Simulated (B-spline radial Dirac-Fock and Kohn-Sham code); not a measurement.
**Auger decay of the 3p3/2 hole in Cm⁵⁺**

System: Cm⁵⁺ in the configuration [Rn] 5f5, inside a Watson sphere of charge -5 and radius 2.7 Å (a model of the Madelung potential; inside it an electron's potential energy is raised by 26.7 eV).

The run's input, task.json:

```json
{"items": [{
  "Z": 96,
  "q": 5,
  "cfg": [[1, 0, 2], [2, 0, 2], [2, 1, 6], [3, 0, 2], [3, 1, 6], [3, 2, 10], [4, 0, 2], [4, 1, 6], [4, 2, 10], [4, 3, 14], [5, 0, 2], [5, 1, 6], [5, 2, 10], [5, 3, 5], [6, 0, 2], [6, 1, 6]],
  "A": 247,
  "rrms": 5.8153,
  "watson": [-5, 2.7],
  "do": ["binding", "quiet", "decay"],
  "holes": ["K", "L1", "L2", "L3", "M1", "M2", "M3", "M4", "M5", "N1", "N2", "N3", "N4", "N5", "N6", "N7"]
}]}
```

Run with: `python xray_run.py task.json out`

Method: independent-particle radiative and Coulomb Auger rates from relativistic LDA hole-state orbitals, with Dirac-Fock energies. Computed with a radial B-spline solver. Kinetic energies are configuration averages from the vacuum level; the two-hole energies are estimated from single-hole states.

```csv
transition,kinetic energy (eV),width (meV),share (%)
M3-M5N6,246.7,2790,24.8
M3-M5N7,263.2,3410,30.3
M3-M5O1,368.6,326,2.9
M3-M5O2,444.6,351,3.1
M3-M5O3,520.2,345,3.1
M3-N3N4,2620.7,209,1.9
M3-N3N5,2677.7,269,2.4
M3-N3N6,3055.7,208,1.8
M3-N3N7,3070.8,237,2.1
M3-N6N7,3793.4,251,2.2
```

Coster-Kronig rates are the weakest part of this model and often come out 1.5 to 2.5 times too large. The listed channels hold 75 % of the non-radiative rate. Summed by principal shells, of 11.3 eV in all: MMN 57.9 %, MNN 18.3 %, MMO 16.1 %, MNO 4.6 %, MMP 2.2 %, MNP 0.5 %.
